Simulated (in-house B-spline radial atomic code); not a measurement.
**Ionising the einsteinium ion Es⁸⁺ with different functionals**

Computed with a B-spline radial code for spherical atoms: scalar-relativistic (spin-free X2C) Hamiltonian, Fermi nucleus of rms radius 5.85048 fm, spin-polarised at highest spin, spherical fractional occupations for the functionals, and exact exchange of hybrids averaged over the configuration. The ionisation energy is the difference of two self-consistent energies, [Rn] 5f5 → [Rn] 5f4, without Breit or QED terms; ε is the level of the shell that loses the electron (its least bound occupied spin orbital). There is no spin-orbit coupling in this Hamiltonian.

| method | rung | ΔSCF (eV) | -ε(5f) (eV) |
| --- | --- | --- | --- |
| PBE0 | global hybrid | 139.14 | 131.71 |
| B3LYP | global hybrid | 138.98 | 130.91 |
| TPSSh | global hybrid | 139.13 | 129.82 |
| BHandHLYP | global hybrid | 138.72 | 134.45 |
| r2SCAN0 | global hybrid | 139.47 | 132.10 |
| B97-1 | global hybrid | 139.05 | 131.10 |
| HSE06 | range-separated hybrid | 139.10 | 131.26 |
| wB97X | range-separated hybrid | 138.97 | 134.02 |
| CAM-B3LYP | range-separated hybrid | 138.89 | 132.88 |
| LC-wPBE | range-separated hybrid | 139.07 | 134.05 |

Task: Among the functionals, which spreads more, the ΔSCF values or the orbital energies?

Result: The orbital energies: ΔSCF values span about 0.75 eV and the orbital energies 4.63 eV; here energy differences depend much less on the functional than eigenvalues do.

Task: How do they compare with the NIST value?

Result: NIST lists 137 eV ± 2.2 (tabulated theory, ground level to ground level). Errors run from +1.72 to +2.47 eV; all lie within about twice that uncertainty, so the table can't rank the methods.

Timing: 10 timed runs behind this took 1.1 to 5.6 s of wall time each (median 1.5 s), on one thread (processor not recorded).
